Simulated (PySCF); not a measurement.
**C2H4CuNS: core ionisation energies**

Species: Cu(NCMe)(SH), C₂H₄CuNS (singlet state).
Bonds: Cu1–N2, Cu1–S8, N2–C3, C3–C4. Hydrogens: H5, H6, H7 on C4; H9 on S8.

The calculation used delta-SCF UKS SCAN, pcX-2 on the ionised atom (unc-x2c-TZVPall on a metal), pcseg-1 elsewhere, spin-free X2C (PySCF). Binding energies are ΔSCF values: E(core-ionised, relaxed orbitals) − E(ground state) at a fixed geometry, referred to the vacuum level.

Q: List the computed XPS lines with their assignment.

A: 
```tsv
atom(s)	environment	level	binding energy (eV)	2p1/2 (eV)	count
C4	carbon bonded to C and 3 H	C 1s	293.30	–	1
Cu1	copper bonded to N and S	Cu 2p3/2	937.85	958.50	1
S8	sulfur bonded to Cu and H	S 1s	2475.02	–	1
```

Q: Which effective nuclear charge Zeff reproduces each element's mean 1s value in the hydrogen-like formula E = 13.606 eV × Zeff²?

A: C (Z = 6): mean 293.3 eV, Zeff = 4.64, Z − Zeff = 1.36; S (Z = 16): mean 2475.0 eV, Zeff = 13.49, Z − Zeff = 2.51. Means run over the listed sites, weighted by atom count.

Q: Which photon wavelength matches the S 1s of S8 threshold?

A: λ = hc/E = 12398.42 eV Å / 2475.02 eV = 5.009 Å.

The list is incomplete; no value stands for C 1s of C3 (hole states with ⟨S²⟩ of 1 or more are left out). 2p3/2 and 2p1/2 are the ΔSCF energy of one spin-free 2p hole plus the eigenvalues of a spin–orbit and ligand-field matrix of the shell. 2p1/2 minus 2p3/2 (ligand field included): Cu 20.65 eV. Satellites of the metal's 2p lines aren't described. No level of nitrogen is listed. Geometry: PBE0-D3(BJ)/def2-SVP; no solvent, vibrations or thermal averaging. Metal 2p energies of this one-determinant scheme are less reliable than its 1s energies.

Time: 44 s wall; peak memory 0.52 GiB. Hardware: an Arm Neoverse V1 with one thread, no GPU, shared host.
